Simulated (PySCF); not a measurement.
Someone meant to run CAMB3LYP/6-31G** (PySCF) on CrO₃, triplet, geometry from GFN2-xTB (such geometries of metal compounds can be far from the true shape) (the multiplicity is a formal guess).

Here is a job for PySCF.
```python
from pyscf import gto, scf, dft

mol = gto.Mole()
mol.atom = '''
    Cr   -0.000000    0.000000   -0.000000
    O    -1.069041   -1.123452   -0.134717
    O    -0.063695    1.250024   -0.925485
    O     1.132736   -0.126573    1.060202
'''
mol.basis = '6-31g**x'
mol.charge = 0
mol.spin = 2
mol.verbose = 4
mol.build()

mf = dft.UKS(mol)
mf.xc = 'camb3lyp'
mf.kernel()
```

The log (banner, timings and long lists left out):

```
Traceback (most recent call last):
  File "input.py", line 14, in <module>
  File "site-packages/pyscf/gto/mole.py", line 2563, in build
  File "site-packages/pyscf/gto/mole.py", line 458, in format_basis
  File "site-packages/pyscf/gto/mole.py", line 493, in converter
  File "site-packages/pyscf/gto/mole.py", line 486, in load
  File "site-packages/pyscf/gto/basis/__init__.py", line 678, in load
  File "site-packages/pyscf/gto/basis/__init__.py", line 505, in _parse_pople_basis
KeyError: '631g**x'
```

Task: Why isn't this the intended calculation, and what should change?

Result: The basis name is misspelt as 6-31g**x. The program stops before any SCF cycle: `KeyError: '631g**x'`. Mend: type 6-31G**.
```diff
 '''
-mol.basis = '6-31g**x'
+mol.basis = '6-31g**'
 mol.charge = 0
```
The mended run converges to -1269.92341 Eh.
